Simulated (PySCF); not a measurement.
A GIAO shielding run with PySCF (density fitting, non-relativistic, gas phase) on `C=CC[P@@](C)(=O)C[SiH3]`, C5H13OPSi:

```
$ OMP_NUM_THREADS=1 python probes_run.py task.json out

{"job": {"kind": "nmr", "xc": "PBE0", "basis": "pcSseg-1"}, "charge": 0, "multiplicity": 1}
C     -2.618916     1.139311    -0.378229
C     -2.245515    -0.041269     0.083642
C     -1.399551    -1.003745    -0.666775
P      0.393144    -0.951801    -0.195791
C      0.403827    -1.108207     1.630158
O      1.165038    -2.002581    -0.871917
C      0.940733     0.740372    -0.588653
Si     2.722923     1.015690     0.008713
H     -2.345214     1.474747    -1.365788
H     -3.215823     1.818088     0.207073
H     -2.541636    -0.351129     1.077494
H     -1.422552    -0.810967    -1.743318
H     -1.711330    -2.038408    -0.497965
H     -0.087275    -2.046125     1.887024
H     -0.101939    -0.278690     2.114878
H      1.439917    -1.158729     1.958722
H      0.243800     1.459373    -0.163197
H      0.894471     0.815142    -1.676180
H      3.578244    -0.110558    -0.343617
H      2.704813     1.209096     1.463687
H      3.193919     2.247332    -0.631028
```

Hardware: 1 thread of an Arm Neoverse V1, shared host. The job also computes population analyses, field gradients.

Question: How large is the calculation?

Answer: 80 electrons, 215 basis functions and 1160 auxiliary functions.

Question: How long does it take, and how much memory does it need?

Answer: 50 s of wall time, with 14 SCF cycles and 4 response iterations; peak memory 0.97 GiB. Times on a shared host scatter by some tens of per cent.
